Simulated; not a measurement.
The numbers below are computed, except where a source is named.
Q: The mean radii <r> (bohr) of the occupied orbitals of an atom or ion are listed with their occupations. Code: a radial shooting solver on a logarithmic mesh with Libxc functionals. Model: non-relativistic Kohn-Sham, TPSS, spin-polarised, spherical densities, point nucleus; meta-GGA in the generalised Kohn-Sham scheme.

| orbital | occ. | <r> |
|---|---|---|
| 1s up | 1 | 0.01541 |
| 1s down | 1 | 0.01541 |
| 2s up | 1 | 0.06358 |
| 2s down | 1 | 0.06356 |
| 2p up | 3 | 0.05355 |
| 2p down | 3 | 0.05355 |
| 3s up | 1 | 0.1476 |
| 3s down | 1 | 0.1478 |
| 3p up | 2 | 0.1386 |

Name the element and its charge. Open shells, if any, are filled with parallel spins first.

A: Z = 98, californium, charge +84: Cf84+ in [Ne] 3s2 3p2. The 1s radius gives Z: for a bare nucleus <r> = 1.5/Z, 0.01531 bohr for Z = 98, and screening makes it slightly larger (0.01541 here). The occupations add up to 14, and the charge is Z minus that.

The calculation behind this took 0.07 s of wall time on one thread (processor not recorded).
